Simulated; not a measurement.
CH3BNSi, SMILES `N#C[B-][SiH3]` (lower triplet) (charge -1, multiplicity 3). This triplet lies 0.49 eV below the relaxed singlet at the level B3LYP/aug-cc-pVTZ // PBE0-D3(BJ)/def2-TZVPD.

The numbers are results of frozen-core fic-MRCISD+Q@CASSCF(2e,2o)/aug-cc-pVTZ // PBE0-D3(BJ)/def2-TZVPD, not measurements.

Input:
```yaml
crystal:
  periodic: [false, false, false]
  atoms:
    - { symbol: N, position_ang: [3.297851, -0.591456, 0.330975] }
    - { symbol: C, position_ang: [2.153584, -0.334301, 0.453432] }
    - { symbol: B, position_ang: [0.743544, -0.002591, 0.656322] }
    - { symbol: Si, position_ang: [-1.077696, 0.181205, 0.088921] }
    - { symbol: H, position_ang: [-1.769966, -1.076077, -0.386995] }
    - { symbol: H, position_ang: [-2.006791, 0.678574, 1.164667] }
    - { symbol: H, position_ang: [-1.340522, 1.144649, -1.046222] }
basis:
  gaussian: { orbitals: aug-cc-pVTZ }
correlation:
  method: fic_mrcisd_q
  active_space: { window: { electrons: 2, orbitals: 2 } }
total_charge: -1
magnetization:
  spin_polarized: false
  initial_magnetization: 2
```

Output:

```
Functional definition: HF
1478 factors; integrals over basis functions are off by at most 1.2e-3 eV
mean field evaluation 1: about -11091.1862 eV, gradient 2.1e1 eV
mean field evaluation 2: about -11091.1957 eV, gradient 2.1e1 eV
mean field evaluation 4: about -11093.6701 eV, gradient 6.5e0 eV
mean field evaluation 8: about -11093.8863 eV, gradient 4.5e-1 eV
mean field -11093.89361352 eV, -407.6930705855 hartree, gradient 4.4e-6 eV, S^2 2.000000; 0 other end points of the search recorded, 0 dependent functions left out
reference -11093.89361352 eV, -407.6930705855 hartree; 19, 17 occupied and 238, 240 virtual orbitals, 1478 factors
state -11093.89361352 eV, -407.6930705855 hartree
contracted CI cycle   1: correlation 0.00000000 eV, 0.0000000000 hartree, residual 3.90e1 eV
contracted CI cycle   2: correlation -13.36570015 eV, -0.4911804208 hartree, residual 6.22e0 eV
contracted CI cycle   3: correlation -13.78925658 eV, -0.5067458326 hartree, residual 1.22e0 eV
contracted CI cycle   4: correlation -13.80651419 eV, -0.5073800382 hartree, residual 2.87e-1 eV
contracted CI cycle   5: correlation -13.80768662 eV, -0.5074231240 hartree, residual 9.18e-2 eV
contracted CI cycle   6: correlation -13.80779025 eV, -0.5074269323 hartree, residual 2.61e-2 eV
contracted CI cycle   7: correlation -13.80779824 eV, -0.5074272260 hartree, residual 6.30e-3 eV
contracted CI cycle   8: correlation -13.80779871 eV, -0.5074272435 hartree, residual 1.56e-3 eV
contracted CI cycle   9: correlation -13.80779875 eV, -0.5074272446 hartree, residual 4.11e-4 eV
state -11093.89361352 eV, -407.6930705855 hartree; corrected -11110.09485678 eV, -408.2884552938 hartree
Total energy: -11110.09485678 eV, -408.2884552938 hartree
```
